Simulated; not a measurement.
Bk II, 96 electrons, occupied as [Rn] 5f8 7s1 7p1 (not the ground configuration).

Method: scalar-relativistic Kohn-Sham, PBE, spin-unpolarised, spherical densities, point nucleus; computed with a radial shooting solver on a logarithmic mesh with Libxc functionals.

Energy parts (eV):
part                       energy
total                  -872857.66
kinetic                1054368.77
electron-nucleus      -2234006.69
Hartree                 320919.97
exchange-correlation    -14139.71

Orbitals (lengths in bohr, moments of r in powers of bohr; r(max) is where P^2 peaks):
orbital  occ.  eigenvalue (eV)    r(max)
1s          2        -132386.5  0.007334
2s          2        -25277.90   0.04435
2p          6        -20553.47   0.03857
3s          2        -6499.701    0.1260
3p          6        -5205.970    0.1303
3d         10        -4182.358    0.1068
4s          2        -1716.890    0.2799
4p          6        -1295.709    0.3021
4d         10        -906.1614    0.3047
4f         14        -504.7868    0.2619
5s          2        -400.4223    0.5736
5p          6        -266.9783    0.6407
5d         10        -135.8347    0.7169
6s          2         -67.6221     1.205
6p          6         -35.8989     1.453
5f          8         -17.0165    0.8896
7s          1         -11.5827     2.990
7p          1          -6.6503     4.048

The highest occupied level is 7p at -6.650 eV. The density falls to 0.001 e/bohr^3 at r = 5.09 bohr.

Cost: the calculation behind this took 0.29 s (wall time) on one thread of Arm Neoverse N1. The host was shared, so the time is rough.
